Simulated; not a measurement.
Values are calculated unless marked as measured or tabulated.
Question: Ionisation ladder of mendelevium, from Md LXVII to Md LXXXVIII. Each ion is in the ground configuration listed by NIST, and IE = E(next ion) - E(this ion). Level of theory: scalar-relativistic Kohn-Sham, r2SCAN, spin-polarised, spherical densities, finite nucleus; open shells are filled with parallel spins first (spin-orbit coupling, left out, can overturn this in heavy ions); meta-GGA in the generalised Kohn-Sham scheme; Fermi nuclear charge, rms radius 5.89 fm (estimated from 0.836 A^(1/3) + 0.57 fm) (a radial shooting solver on a logarithmic mesh with Libxc functionals).

| species | configuration | IE, Delta-SCF (eV) | -e(HOMO) (eV) | HOMO |
|---|---|---|---|---|
| Md LXVII | [Ar] 3d10 4s2 4p5 | ? | 4899.2 | 4p down |
| Md LXVIII | [Ar] 3d10 4s2 4p4 | 5013.5 | 4979.0 | 4p down |
| Md LXIX | [Ar] 3d10 4s2 4p3 | 5125.9 | 5088.1 | 4p up |
| Md LXX | [Ar] 3d10 4s2 4p2 | 5208.2 | 5171.3 | 4p up |
| Md LXXI | [Ar] 3d10 4s2 4p1 | 5288.0 | 5252.5 | 4p up |
| Md LXXII | [Ar] 3d10 4s2 | ? | 5924.8 | 4s |
| Md LXXIII | [Ar] 3d10 4s1 | 6055.6 | 6022.3 | 4s up |
| Md LXXIV | [Ar] 3d10 | 9570.8 | 9484.1 | 3d |
| Md LXXV | [Ar] 3d9 | 9759.0 | 9671.9 | 3d down |
| Md LXXVI | [Ar] 3d8 | 9947.6 | 9860.3 | 3d down |
| Md LXXVII | [Ar] 3d7 | 10136.4 | 10049.1 | 3d down |
| Md LXXVIII | [Ar] 3d6 | 10325.2 | 10238.0 | 3d down |
| Md LXXIX | [Ar] 3d5 | 10587.9 | 10496.9 | 3d up |
| Md LXXX | [Ar] 3d4 | 10784.2 | 10692.9 | 3d up |
| Md LXXXI | [Ar] 3d3 | 10980.9 | 10889.4 | 3d up |
| Md LXXXII | [Ar] 3d2 | 11177.8 | 11086.2 | 3d up |
| Md LXXXIII | [Ar] 3d1 | 11374.6 | 11283.2 | 3d up |
| Md LXXXIV | [Ar] | 12562.3 | 12485.0 | 3p |
| Md LXXXV | [Ne] 3s2 3p5 | 12736.0 | 12659.1 | 3p down |
| Md LXXXVI | [Ne] 3s2 3p4 | ? | 12830.9 | 3p down |
| Md LXXXVII | [Ne] 3s2 3p3 | 13147.8 | 13067.4 | 3p up |
| Md LXXXVIII | [Ne] 3s2 3p2 | ? | 13244.5 | 3p up |

Estimate the withheld Delta-SCF values.

Answer: Md LXVII: 4935.2 eV (NIST 4800); Md LXXII: 5957.8 eV (NIST 5930); Md LXXXVI: 12904.9 eV (NIST 12500); Md LXXXVIII: 13324.5 eV (NIST 14560).

Run times: 23 timed runs behind this took 0.13 to 0.23 s of wall time each (median 0.15 s), on one thread (processor not recorded).
